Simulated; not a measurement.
All-electron atom: At48+ in [Kr] 4d1.

Calculated with a radial shooting solver on a logarithmic mesh with Libxc functionals: non-relativistic Kohn-Sham, LDA (Slater exchange, Perdew-Wang correlation), spin-unpolarised, spherical densities, point nucleus; relativity is left out, which matters for an element this heavy.

Energy parts (eV):
total: -534326.69
kinetic: 534229.03
electron-nucleus: -1169459.08
Hartree: 108403.78
exchange-correlation: -7500.42

Orbitals (lengths in bohr, moments of r in powers of bohr; <r^-3> diverges for s and p1/2):
orbital,occ.,eigenvalue (eV),<r>,<r^-3>,<r^2>,<1/r>
1s,2,-87532.51,0.01781,-,0.0004238,84.40
2s,2,-16897.43,0.07470,-,0.006534,19.96
2p,6,-16391.26,0.06304,21970,0.004807,20.00
3s,2,-5830.683,0.1844,-,0.03866,7.930
3p,6,-5595.079,0.1750,5058,0.03529,7.889
3d,10,-5162.458,0.1519,910.0,0.02675,7.812
4s,2,-2806.065,0.3608,-,0.1460,4.000
4p,6,-2700.249,0.3560,1684,0.1431,3.953
4d,1,-2513.026,0.3421,293.0,0.1336,3.858

The highest occupied level is 4d at -2513.0 eV. The density falls to 0.001 e/bohr^3 at r = 0.92 bohr. Virial ratio -V/T = 2.00018. For comparison, the ionisation energy in NIST's Atomic Spectra Database is 2576 eV (theoretical). In exact Kohn-Sham theory the highest level is minus the ionisation energy, but local and semilocal functionals leave it too shallow, through self-interaction and a potential that decays too fast; potentials with the right tail come closer.

Beside tabulated values, note that spin-unpolarised runs miss the spin-polarisation part of the exchange energy of open shells.

The calculation behind this took 0.1 s of wall time on one thread (processor not recorded).
